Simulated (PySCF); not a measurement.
PySCF input file for 2,2-difluorooxete (C₃H₂F₂O), SMILES FC1(F)C=CO1, TDA-ωB97X/def2-SVPD. The structure is a stationary point at B3LYP-D3(BJ)/def2-SVP.

```python
import numpy as np
from pyscf import gto, scf, dft, tdscf

mol = gto.M(
    atom='''
    F    -1.13801789    0.02266190    1.07673129
    C    -0.35308006    0.06352304   -0.00000000
    F    -1.13801789    0.02266189   -1.07673129
    C     0.81602282    1.03037423   -0.00000000
    C     1.58134682   -0.06724798   -0.00000000
    O     0.58158361   -1.04015375    0.00000000
    H     0.93299792    2.10900124   -0.00000001
    H     2.63291772   -0.35558111   -0.00000000
    ''',
    basis='def2-SVPD',
    charge=0,
    spin=0,
    symmetry=True,
    max_memory=1600,
    verbose=4,
)
mf = dft.RKS(mol, xc='wb97x').density_fit(auxbasis='def2-universal-jkfit')
mf.grids.level = 3
mf.conv_tol = 1e-9
mf.max_cycle = 100
mf.kernel()
mf.grids = dft.Grids(mol).set(level=1).build(with_non0tab=True)  # coarser grid for the response kernel
td = tdscf.TDA(mf)
td.singlet = True
td.nstates = 10
td.conv_tol = 1e-4
td.positive_eig_threshold = 1e-6
td.kernel(x0=td.get_init_guess(mf, 15))
td.analyze()
tt = tdscf.TDA(mf)
tt.singlet = False
tt.nstates = 4
tt.conv_tol = 1e-4
tt.positive_eig_threshold = 1e-6
tt.kernel(x0=tt.get_init_guess(mf, 9))
tt.analyze(verbose=3)
```

Output:

```
PySCF version 2.14.0

[INPUT] verbose = 4
[INPUT] num. atoms = 8
[INPUT] num. electrons = 46
[INPUT] charge = 0
[INPUT] spin (= nelec alpha-beta = 2S) = 0
[INPUT] symmetry True subgroup None
[INPUT] Mole.unit = angstrom
[INPUT] Symbol           X                Y                Z      unit          X                Y                Z       unit  Magmom
[INPUT]  1 F     -1.138017890000   0.022661900000   1.076731290000 AA   -2.150542136955   0.042824784462   2.034727247850 Bohr   0.0
[INPUT]  2 C     -0.353080060000   0.063523040000   0.000000000000 AA   -0.667224613445   0.120041148200   0.000000000000 Bohr   0.0
[INPUT]  3 F     -1.138017890000   0.022661890000  -1.076731290000 AA   -2.150542136955   0.042824765565  -2.034727247850 Bohr   0.0
[INPUT]  4 C      0.816022820000   1.030374230000   0.000000000000 AA    1.542059641195   1.947125100510   0.000000000000 Bohr   0.0
[INPUT]  5 C      1.581346820000  -0.067247980000   0.000000000000 AA    2.988312397752  -0.127080264630   0.000000000000 Bohr   0.0
[INPUT]  6 O      0.581583610000  -1.040153750000   0.000000000000 AA    1.099033741436  -1.965605714939   0.000000000000 Bohr   0.0
[INPUT]  7 H      0.932997920000   2.109001240000  -0.000000010000 AA    1.763110543589   3.985434739968  -0.000000018897 Bohr   0.0
[INPUT]  8 H      2.632917720000  -0.355581110000   0.000000000000 AA    4.975493399314  -0.671950912969   0.000000000000 Bohr   0.0

nuclear repulsion = 243.425450978694
point group symmetry = Cs
symmetry origin: [-8.21620047e-10 -8.21620026e-10 -4.10810027e-10]
symmetry axis x: [ 1.00000000e+00  4.34429956e-09 -2.85327647e-10]
symmetry axis y: [ 4.34429958e-09 -1.00000000e+00  6.27610684e-08]
symmetry axis z: [2.85327374e-10 6.27610684e-08 1.00000000e+00]
num. orbitals of irrep A' = 93
num. orbitals of irrep A" = 52
number of shells = 59
number of NR pGTOs = 209
number of NR cGTOs = 145
basis = def2-SVPD
ecp = {}


[settings echo left out]
init E= -391.151443421526
HOMO (A") = -0.267133368248331  LUMO (A") = -0.0111339447881509  gap/eV = 6.96610
cycle= 1 E= -389.82029725055  delta_E= 1.33  |g|= 0.948  |ddm|= 3.55
HOMO (A") = -0.342076282813516  LUMO (A") = 0.00647418500231733  gap/eV = 9.48454
cycle= 2 E= -389.821124146415  delta_E= -0.000827  |g|= 1.04  |ddm|= 1.84
HOMO (A") = -0.371898002373063  LUMO (A") = 0.0471012960944144  gap/eV = 11.40155
cycle= 3 E= -389.997632632357  delta_E= -0.177  |g|= 0.0765  |ddm|= 0.957
HOMO (A") = -0.366901666470466  LUMO (A") = 0.0522373371439473  gap/eV = 11.40535
cycle= 4 E= -389.99860858489  delta_E= -0.000976  |g|= 0.0379  |ddm|= 0.136
HOMO (A") = -0.367716364847205  LUMO (A") = 0.053292045692122  gap/eV = 11.45622
cycle= 5 E= -389.998929195997  delta_E= -0.000321  |g|= 0.0115  |ddm|= 0.056
HOMO (A") = -0.367318066861788  LUMO (A") = 0.05354767386474  gap/eV = 11.45234
cycle= 6 E= -389.998956063228  delta_E= -2.69e-05  |g|= 0.00328  |ddm|= 0.016
HOMO (A") = -0.367549426750623  LUMO (A") = 0.0534270724323171  gap/eV = 11.45535
cycle= 7 E= -389.998958486017  delta_E= -2.42e-06  |g|= 0.000669  |ddm|= 0.00557
HOMO (A") = -0.367465343582027  LUMO (A") = 0.053438325414958  gap/eV = 11.45337
cycle= 8 E= -389.998958680477  delta_E= -1.94e-07  |g|= 0.000402  |ddm|= 0.00201
HOMO (A") = -0.367497009149429  LUMO (A") = 0.0534386072796895  gap/eV = 11.45424
cycle= 9 E= -389.998958726869  delta_E= -4.64e-08  |g|= 9.11e-05  |ddm|= 0.000632
HOMO (A") = -0.367505732433666  LUMO (A") = 0.0534298122319363  gap/eV = 11.45424
cycle= 10 E= -389.998958733265  delta_E= -6.4e-09  |g|= 3.69e-05  |ddm|= 0.000332
HOMO (A") = -0.367500049110822  LUMO (A") = 0.0534361713425842  gap/eV = 11.45426
cycle= 11 E= -389.998958734053  delta_E= -7.89e-10  |g|= 1.59e-05  |ddm|= 0.000104
HOMO (A") = -0.367503090682056  LUMO (A") = 0.0534331658000813  gap/eV = 11.45426
Extra cycle  E= -389.99895873416  delta_E= -1.07e-10  |g|= 1.16e-05  |ddm|= 4.23e-05
converged SCF energy = -389.99895873416
tot grids = 36264
Overwritten attributes  positive_eig_threshold  of <class 'pyscf.tdscf.rks.TDA'>


******** <class 'pyscf.tdscf.rks.TDA'> for <class 'pyscf.df.df_jk.DFSymAdaptedRKS'> ********
nstates = 10 singlet
deg_eia_thresh = 1.000e-03
wfnsym = None
conv_tol = 0.0001
eigh lindep = 1e-12
eigh level_shift = 0
eigh max_cycle = 100


Excitation energies (eV)
[ 6.34220578  7.83221574  8.01349126  8.1572077   8.42898125  8.90451029
  9.15741698  9.83126105  9.85876637 10.07716891]

** Singlet excitation energies and oscillator strengths **
Excited State   1:   A'      6.34221 eV    195.49 nm  f=0.1371
      21 -> 24        0.10104
      23 -> 24       -0.67722
Excited State   2:   A"      7.83222 eV    158.30 nm  f=0.0260
      23 -> 25        0.64531
      23 -> 26       -0.17549
      23 -> 27       -0.14495
Excited State   3:   A"      8.01349 eV    154.72 nm  f=0.0017
      22 -> 24        0.36004
      23 -> 25       -0.21607
      23 -> 26       -0.24307
      23 -> 27       -0.35379
      23 -> 28        0.26258
      23 -> 30        0.17946
      23 -> 34        0.14981
Excited State   4:   A"      8.15721 eV    151.99 nm  f=0.0009
      22 -> 24        0.59129
      23 -> 26        0.17883
      23 -> 27        0.23832
      23 -> 28       -0.15941
Excited State   5:   A"      8.42898 eV    147.09 nm  f=0.0259
      23 -> 26        0.53716
      23 -> 27       -0.32987
      23 -> 28        0.16025
      23 -> 30       -0.11493
      23 -> 33       -0.17817
Excited State   6:   A"      8.90451 eV    139.24 nm  f=0.0001
      16 -> 24        0.12418
      19 -> 24       -0.10753
      20 -> 24       -0.67133
Excited State   7:   A"      9.15742 eV    135.39 nm  f=0.0029
      23 -> 27        0.35610
      23 -> 28        0.50684
      23 -> 30       -0.18135
      23 -> 31       -0.13003
      23 -> 33       -0.14612
Excited State   8:   A"      9.83126 eV    126.11 nm  f=0.0006
      23 -> 31       -0.53931
      23 -> 33        0.34508
      23 -> 34        0.16437
Excited State   9:   A'      9.85877 eV    125.76 nm  f=0.0544
      21 -> 24        0.14076
      23 -> 29       -0.61659
      23 -> 32        0.29484
Excited State  10:   A"     10.07717 eV    123.03 nm  f=0.0476
      19 -> 24       -0.16297
      23 -> 26        0.20453
      23 -> 27        0.20182
      23 -> 30        0.54906
      23 -> 34        0.15775

** Transition electric dipole moments (AU) **
state          X           Y           Z        Dip. S.      Osc.
  1        -0.4025      0.8487     -0.0000      0.8824      0.1371
  2         0.0000      0.0000      0.3682      0.1356      0.0260
  3        -0.0000      0.0000     -0.0942      0.0089      0.0017
  4         0.0000      0.0000      0.0654      0.0043      0.0009
  5         0.0000      0.0000      0.3544      0.1256      0.0259
  6         0.0000     -0.0000      0.0243      0.0006      0.0001
  7        -0.0000     -0.0000      0.1137      0.0129      0.0029
  8        -0.0000     -0.0000      0.0509      0.0026      0.0006
  9         0.3445      0.3267      0.0000      0.2254      0.0544
 10        -0.0000     -0.0000     -0.4390      0.1927      0.0476

** Transition velocity dipole moments (imaginary part, AU) **
state          X           Y           Z        Dip. S.      Osc.
  1         0.0134     -0.0606      0.0000      0.0038      0.0110
  2        -0.0000     -0.0000      0.1329      0.0177      0.0409
  3        -0.0000      0.0000      0.0104      0.0001      0.0002
  4         0.0000     -0.0000     -0.0604      0.0036      0.0081
  5        -0.0000      0.0000      0.0987      0.0097      0.0210
  6         0.0000     -0.0000     -0.0181      0.0003      0.0007
  7         0.0000      0.0000      0.0138      0.0002      0.0004
  8         0.0000      0.0000     -0.0082      0.0001      0.0001
  9         0.1020      0.1241      0.0000      0.0258      0.0475
 10         0.0000     -0.0000     -0.0988      0.0098      0.0176

** Transition magnetic dipole moments (imaginary part, AU) **
state          X           Y           Z
  1        -0.0000     -0.0000     -0.9426
  2        -0.2510      0.2987     -0.0000
  3         0.7796     -0.6414     -0.0000
  4        -0.0810     -0.1868      0.0000
  5        -0.3976      0.1416     -0.0000
  6        -0.9994     -0.9815     -0.0000
  7        -0.3171     -0.0240      0.0000
  8        -0.2578      0.0296      0.0000
  9         0.0000      0.0000     -0.1994
 10         0.1617     -0.3060     -0.0000


******** <class 'pyscf.tdscf.rks.TDA'> for <class 'pyscf.df.df_jk.DFSymAdaptedRKS'> ********
nstates = 4 triplet
deg_eia_thresh = 1.000e-03
wfnsym = None
conv_tol = 0.0001
eigh lindep = 1e-12
eigh level_shift = 0
eigh max_cycle = 100


Excitation energies (eV)
[3.77278213 7.70222803 7.77006155 7.84725922]

** Triplet excitation energies and oscillator strengths **
Excited State   1:   A'      3.77278 eV    328.63 nm  f=0.0000
Excited State   2:   A"      7.70223 eV    160.97 nm  f=0.0000
Excited State   3:   A"      7.77006 eV    159.57 nm  f=0.0000
Excited State   4:   A"      7.84726 eV    158.00 nm  f=0.0000
```

Self-consistency was reached.
